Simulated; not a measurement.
Reaction (formal exchange of groups at a Ge–C bond): `C#[C][GeH2][SiH3]` + SiH₄ → `[SiH3][GeH2][SiH3]` + `C#C`

Isolated molecules relaxed with PBE0-D4/def2-TZVP; ΔE leaves out vibrations. CCSD(T)/CBS adds triple-zeta CCSD(T) − MP2 to the extrapolated MP2 energy (def2 sets, frozen cores). This one scheme is used for every species. Functionals use def2-TZVPP. B3LYP here is the variant with VWN-RPA as its local correlation; programs differ in this. For Ge outer-core shells are correlated without core-valence functions, which leaves a few kJ/mol of doubt a bond. Scalar relativity is left out up to krypton.

Q: Is it downhill or uphill in electronic energy at CCSD(T)/CBS, and by how much? (An estimate is asked.)

A: The calculation gave: Downhill: ΔE = -4.8 kJ/mol.

Q: What do these levels give: PBE-D4, PBE0-D4, B2PLYP, PBE, r2SCAN, B3LYP, HF/def2-TZVPP, MP2/def2-TZVPP, SCS-MP2/def2-TZVPP, CCSD/def2-TZVPP, HF/CBS(def2), CCSD/CBS(def2)? (Estimate.)

A: the program gave: PBE-D4 -14.2, PBE0-D4 -12.0, B2PLYP 0.6, PBE -12.9, r2SCAN -7.9, B3LYP -3.3, HF/def2-TZVPP 10.6, MP2/def2-TZVPP 6.1, SCS-MP2/def2-TZVPP 9.7, CCSD/def2-TZVPP 1.6, HF/CBS(def2) 10.5, CCSD/CBS(def2) -4.6 kJ/mol.

Largest T1 diagnostic among the species: 0.013.

In def2-TZVPP, CCSD(T) changes the Hartree–Fock value by −9.1 kJ/mol (the triples alone add −0.1 kJ/mol) and MP2 changes it by −4.6 kJ/mol.

Wall times of runs on species here (4 to 11 atoms): PBE-D4/def2-TZVPP single point (4 runs), 0.4 to 2.7 s each; PBE0-D4/def2-TZVPP single point (4 runs), 0.4 to 3.3 s each; PBE0-D4/def2-TZVP relaxation (4 runs), 2 to 19 s each; CCSD(T)/def2-TZVPP single point (4 runs), 1 s to 2 min each. They ran on 2 to 4 threads of Arm Neoverse V1 (where recorded). Some hosts were shared, so the times are rough. The program was a development build.
